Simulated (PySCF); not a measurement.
An unknown is described by computed data only.

Formula: C2H9NO2Si2.

- Rotational structure: rotational constants A, B, C: 3.228, 1.231, 1.139 GHz [PBE0-D3(BJ)/def2-SVP]
- NMR, other nuclei: isotropic shieldings of nuclei other than C and H, by class: 235 (1 N), 276 (2 O), 379 (1 Si), 411 (1 Si) ppm [GIAO B97-2/pcSseg-1]
- XPS: Si2p3/2 107.1, Si2p3/2 107.7, C1s 292.3 (×2), N1s 404.4, O1s 538.0 (×2), Si1s 1847.0, Si1s 1847.8 eV [ΔSCF SCAN, pcX-2 on the ionised atom, pcseg-1 elsewhere, spin-free X2C, 2p3/2 from a spin–orbit splitting computed afterwards within the 2p shell]
- Valence photoelectron: vertical ionisation energy: 9.82 eV [ΔSCF CAM-B3LYP/def2-SVPD]
- UV, first state: lowest singlet excitation: 6.81 eV (182 nm, f = 0.010) [TDDFT CAM-B3LYP/def2-SVPD]
- 13C NMR: chemical shifts (computed TMS as zero) by class: 66.5 (2 C) ppm [GIAO B97-2/pcSseg-1]

Electronic properties: PySCF, gas phase, density fitting. Levels stand in brackets. One conformer (not necessarily the lowest) at the PBE0-D3(BJ)/def2-SVP geometry, without solvent, vibrations or thermal averaging. NMR classes are plain means over equivalent atoms (diastereotopic ones count apart unless rotation or inversion swaps them), as if these changed places fast.

Task: Propose a structure and show how it fits.

Result: Numbering: `[SiH3:1][NH:2][SiH:3]1[O:4][CH2:5][CH2:6][O:7]1`. Its formula, C2H9NO2Si2, gives 1 degree of unsaturation: 1 ring and 0 π bonds in the structure found. 2 carbons fall into 1 class: ring sp3 carbon bound to oxygen [C5/C6] (66.5 ppm, 2 C). The other shieldings belong to: 235 ppm, nitrogen bridging silicon atoms [N2]; 276 ppm, silyl ether oxygen [O4/O7]; 379 ppm, oxygen-bound silicon [Si3]; 411 ppm, SiH3 silicon [Si1]. The core levels belong to: Si2p3/2 107.1 eV, SiH3 silicon [Si1]; Si2p3/2 107.7 eV, oxygen-bound silicon [Si3]; C1s 292.3 eV, sp3 carbon bound to oxygen [C5/C6]; N1s 404.4 eV, nitrogen bridging silicon atoms [N2]; O1s 538.0 eV, silyl ether oxygen [O4/O7]; Si1s 1847.0 eV, SiH3 silicon [Si1]; Si1s 1847.8 eV, oxygen-bound silicon [Si3]. One atom of each topological class was ionised and stands for its class. The first electron is taken from the HOMO, whose largest Löwdin shares are 0.39 on the nitrogen bridging silicon atoms, 0.16 on a silyl ether oxygen, 0.09 on the SiH3 silicon and 0.07 on a silyl ether oxygen. The optimised geometry has point group C1 and is an asymmetric top. Structure: `[SiH3]N[SiH]1OCCO1`. Computed isomers that give other values at the same levels: `COC(=O)[SiH2][SiH2]N` (core binding energies: Si2p3/2 106.5, Si2p3/2 106.7, C1s 292.4, C1s 293.7, N1s 404.8, O1s 537.4, O1s 539.2, Si1s 1846.1, Si1s 1846.5 eV); `CC(=O)N[SiH2]O[SiH3]` (lowest singlet excitation: 5.72 eV (217 nm, f = 0.001)); `CC(=O)O[SiH2]N[SiH3]` (lowest singlet excitation: 5.84 eV (212 nm, f = 0.001)). The assignments are read from this structure; whether some other isomer fits the data as well wasn't checked.

Timing: 7 timed runs behind this (inputs of 16 atoms) took 21 s to 10 min of wall time each (median 2.9 min), on one thread of various AMD EPYC, Arm Neoverse and Intel Xeon processors. Among them: B97-2/pcSseg-1 NMR shielding, 21 s; PBE0-D3(BJ)/def2-SVP geometry optimisation, 2.9 min; TDDFT CAM-B3LYP/def2-SVPD (3 runs), 4.9 to 10 min each. This isn't a like-for-like benchmark. The hosts were shared with other jobs, which can slow a run.
